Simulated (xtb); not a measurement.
xtb input (GFN2-xTB):

```bash
xtb mol.xyz --gfn 2 --sp --chrg 0 --uhf 2
```
mol.xyz:
```
2

Cu    -0.00000000    -0.00000000    -0.80506115
Cl     0.00000000     0.00000000     1.37333961
```

Output:

```
-----------------------------------------------------------
     |                   =====================                   |
     |                           x T B                           |
     |                   =====================                   |
     |                         S. Grimme                         |
     |          Mulliken Center for Theoretical Chemistry        |
     |                    University of Bonn                     |
      -----------------------------------------------------------

   xtb is free software: you can redistribute it and/or modify it under
   the terms of the GNU Lesser General Public License as published by
   the Free Software Foundation, either version 3 of the License, or
   (at your option) any later version.

   xtb is distributed in the hope that it will be useful,
   but WITHOUT ANY WARRANTY; without even the implied warranty of
   MERCHANTABILITY or FITNESS FOR A PARTICULAR PURPOSE.  See the
   GNU Lesser General Public License for more details.

   Cite this work as:
   * C. Bannwarth, E. Caldeweyher, S. Ehlert, A. Hansen, P. Pracht,
     J. Seibert, S. Spicher, S. Grimme, WIREs Comput. Mol. Sci., 2020, 11,
     e01493. DOI: 10.1002/wcms.1493

   for GFN2-xTB:
   * C. Bannwarth, S. Ehlert and S. Grimme., J. Chem. Theory Comput., 2019,
     15, 1652-1671. DOI: 10.1021/acs.jctc.8b01176
   for GFN1-xTB:
   * S. Grimme, C. Bannwarth, P. Shushkov, J. Chem. Theory Comput., 2017,
     13, 1989-2009. DOI: 10.1021/acs.jctc.7b00118
   for GFN0-xTB:
   * P. Pracht, E. Caldeweyher, S. Ehlert, S. Grimme, ChemRxiv, 2019, preprint.
     DOI: 10.26434/chemrxiv.8326202.v1
   for GFN-FF:
   * S. Spicher and S. Grimme, Angew. Chem. Int. Ed., 2020, 59, 15665-15673.
     DOI: 10.1002/anie.202004239

   for ALPB and GBSA implicit solvation:
   * S. Ehlert, M. Stahn, S. Spicher, S. Grimme, J. Chem. Theory Comput.,
     2021, 17, 4250-4261. DOI: 10.1021/acs.jctc.1c00471

   for ddCOSMO and CPCM-X implicit solvation:
   * M. Stahn, S. Ehlert, S. Grimme, J. Phys. Chem. A,
     2023, XX, XXXX-XXXX. DOI: 10.1021/acs.jpca.3c04382

   for DFT-D4:
   * E. Caldeweyher, C. Bannwarth and S. Grimme, J. Chem. Phys., 2017,
     147, 034112. DOI: 10.1063/1.4993215
   * E. Caldeweyher, S. Ehlert, A. Hansen, H. Neugebauer, S. Spicher,
     C. Bannwarth and S. Grimme, J. Chem. Phys., 2019, 150, 154122.
     DOI: 10.1063/1.5090222
   * E. Caldeweyher, J.-M. Mewes, S. Ehlert and S. Grimme, Phys. Chem. Chem. Phys.
     2020, 22, 8499-8512. DOI: 10.1039/D0CP00502A

   for sTDA-xTB:
   * S. Grimme and C. Bannwarth, J. Chem. Phys., 2016, 145, 054103.
     DOI: 10.1063/1.4959605

   in the mass-spec context:
   * V. Asgeirsson, C. Bauer and S. Grimme, Chem. Sci., 2017, 8, 4879.
[...]
        14                          0.0024499               0.0667
        15                          0.0024499               0.0667
       ...                                ...                  ...
        18                          0.2064162               5.6169
      -------------------------------------------------------------
                  HL-Gap            0.1827472 Eh            4.9728 eV
             Fermi-level           -0.3401372 Eh           -9.2556 eV

 transition dipole moment (au) for excitation:           9          10
     X       Y       Z
  -0.0000   0.0000  -0.0000  total (au/Debye):    0.000   0.000
 dE (eV)             :    3.513
 oscillator strength :  0.10515E-23

 SCC (total)                   0 d,  0 h,  0 min,  0.002 sec
 SCC setup                      ...        0 min,  0.000 sec (  2.268%)
 Dispersion                     ...        0 min,  0.000 sec (  1.094%)
 classical contributions        ...        0 min,  0.000 sec (  0.459%)
 integral evaluation            ...        0 min,  0.000 sec ( 12.223%)
 iterations                     ...        0 min,  0.001 sec ( 60.080%)
 molecular gradient             ...        0 min,  0.000 sec ( 10.628%)
 printout                       ...        0 min,  0.000 sec ( 12.937%)

         :::::::::::::::::::::::::::::::::::::::::::::::::::::
         ::                     SUMMARY                     ::
         :::::::::::::::::::::::::::::::::::::::::::::::::::::
         :: total energy              -8.281033393955 Eh    ::
         :: gradient norm              0.007614246823 Eh/a0 ::
         :: HOMO-LUMO gap              4.972803289821 eV    ::
         ::.................................................::
         :: SCC energy                -8.282204258904 Eh    ::
         :: -> isotropic ES            0.017541022811 Eh    ::
         :: -> anisotropic ES         -0.000775547878 Eh    ::
         :: -> anisotropic XC         -0.032631831815 Eh    ::
         :: -> dispersion             -0.000669329038 Eh    ::
         :: repulsion energy           0.001170864948 Eh    ::
         :: add. restraining           0.000000000000 Eh    ::
         :: total charge               0.000000000000 e     ::
         :::::::::::::::::::::::::::::::::::::::::::::::::::::

           -------------------------------------------------
          |                Property Printout                |
           -------------------------------------------------

    * Orbital Energies and Occupations

         #    Occupation            Energy/Eh            Energy/eV
Note: The following floating-point exceptions are signalling: IEEE_UNDERFLOW_FLAG IEEE_DENORMAL
normal termination of xtb
      -------------------------------------------------------------
         1        2.0000           -1.0855278             -29.5387
         2        2.0000           -0.5055629             -13.7571
         3        2.0000           -0.4773167             -12.9884
         4        2.0000           -0.4773167             -12.9884
         5        2.0000           -0.4618072             -12.5664
         6        1.7827           -0.4511523             -12.2765
         7        1.7827           -0.4511523             -12.2765
         8        1.7173           -0.4508197             -12.2674
         9        1.7173           -0.4508197             -12.2674
        10        1.0000           -0.3217131              -8.7543 (HOMO)
        11                         -0.1389659              -3.7815 (LUMO)
        12                         -0.1389659              -3.7815
        13                         -0.0075469              -0.2054
        14                          0.0024499               0.0667
        15                          0.0024499               0.0667
        16                          0.0072578               0.1975
        17                          0.0072578               0.1975
        18                          0.2064162               5.6169
      -------------------------------------------------------------
                  HL-Gap            0.1827472 Eh            4.9728 eV
             Fermi-level           -0.3401372 Eh           -9.2556 eV

     #   Z          covCN         q      C6AA      α(0)
     1  29 Cu       0.786     0.189   150.230    28.170
     2  17 Cl       0.786    -0.189   104.964    15.672

 Mol. C6AA /au·bohr⁶  :        492.842556
 Mol. C8AA /au·bohr⁸  :      30582.679363
 Mol. α(0) /au        :         43.842515

Wiberg/Mayer (AO) data.
largest (>0.10) Wiberg bond orders for each atom

 ---------------------------------------------------------------------------
     #   Z sym  total        # sym  WBO       # sym  WBO       # sym  WBO
 ---------------------------------------------------------------------------
     1  29 Cu   0.764 --     2 Cl   0.764
     2  17 Cl   0.764 --     1 Cu   0.764
 ---------------------------------------------------------------------------

Topologies differ in total number of bonds
Writing topology from bond orders to xtbtopo.mol

molecular dipole:
                 x           y           z       tot (Debye)
 q only:        0.000       0.000      -0.780
   full:        0.000       0.000       0.338       0.858
molecular quadrupole (traceless):
                xx          xy          yy          xz          yz          zz
 q only:        0.419       0.000       0.419       0.000       0.000      -0.837
  q+dip:        2.407       0.000       2.407      -0.000      -0.000      -4.815
   full:        3.542      -0.000       3.542      -0.000      -0.000      -7.083

           -------------------------------------------------
          | TOTAL ENERGY               -8.281033393955 Eh   |
          | GRADIENT NORM               0.007614246823 Eh/α |
          | HOMO-LUMO GAP               4.972803289821 eV   |
           -------------------------------------------------

------------------------------------------------------------------------
------------------------------------------------------------------------
 total:
 SCF:
```
